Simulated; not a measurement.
The program was given this input:
Input:
```yaml
crystal:
  periodic: [false, false, false]
  atoms:
    - {symbol: Cl, position_ang: [-0.00000000, -0.00000000, -2.27968828]}
    - {symbol: I, position_ang: [0.00000000, 0.00000000, 0.73122077]}
basis:
  gaussian:
    orbitals: 6-311G__.json
hamiltonian:
  xc: {name: B97M-V}
total_charge: -1
magnetization: {spin_polarized: true, initial_magnetization: 1}
```
The basis file holds 6-311G** in the JSON format of the Basis Set Exchange.

**Question.** What does this run give for the total energy, <S^2>, number of basis functions?

**Answer.** 
```
Property                           Value
-------------------------  -------------
total energy               -7378.8488 Eh
<S^2>                              0.753
number of basis functions             89
```

The run is all-electron and non-relativistic, so its total energy lies far above a relativistic one for iodine.
